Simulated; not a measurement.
Eu XI, 53 electrons, occupied as [Kr] 4d10 4f(5/2: 3, 7/2: 0) 5s2 5p(1/2: 1, 3/2: 1) (not the ground configuration). Calculated with a radial shooting solver on a logarithmic mesh with Libxc functionals: Dirac Kohn-Sham, PBE, spin-unpolarised, spherical densities, finite nucleus; Fermi nuclear charge, rms radius 5.1115 fm.

Normalised radial functions P(r) = r R(r) (large component), r in bohr:

```
   r/bohr * 4p3/2, o 5p1/2, + 5p3/2 (the largest magnitude, 1.46, reaches the edge; | marks zero, & curves that meet)
 0.001198                             &
 0.001572                             &
 0.002064                             &
 0.002709                             &
 0.003528                             &
  0.00463                             &*
 0.006078                             +&
 0.007978                             |&
  0.01047                             |&*
  0.01374                             | &*
  0.01804                             | +o *
  0.02368                             |  +o  *
  0.03108                             |   +o   *
   0.0408                             |    &     *
  0.05355                             |    &     *
  0.06973                             |  o+    *
  0.09153                             o+ *
   0.1201                       * o+  |
   0.1577               *      &      |
    0.207              *       +o     |
   0.2717                       *   + o
   0.3566                             |      +o  *
   0.4681                             |          &             *
   0.6144                             |   o +                    *
   0.8064                    o +      |                 *
     1.05          o +                |       *
    1.378          +o                 | *
    1.809                 +o          *
    2.375                         &   *
    3.117                            &*
    4.091                             &
```

4p3/2: eigenvalue -429.11 eV, 2 radial nodes at r = 0.0995, 0.300 bohr, <r> = 0.598 bohr, 90 % of the charge inside 0.867 bohr. 5p1/2: eigenvalue -169.59 eV, 3 radial nodes at r = 0.0918, 0.273, 0.674 bohr, <r> = 1.26 bohr, 90 % of the charge inside 1.78 bohr. 5p3/2: eigenvalue -162.76 eV, 3 radial nodes at r = 0.0984, 0.287, 0.705 bohr, <r> = 1.31 bohr, 90 % of the charge inside 1.85 bohr.

The run behind this took 0.16 s of wall time on one thread (processor not recorded).
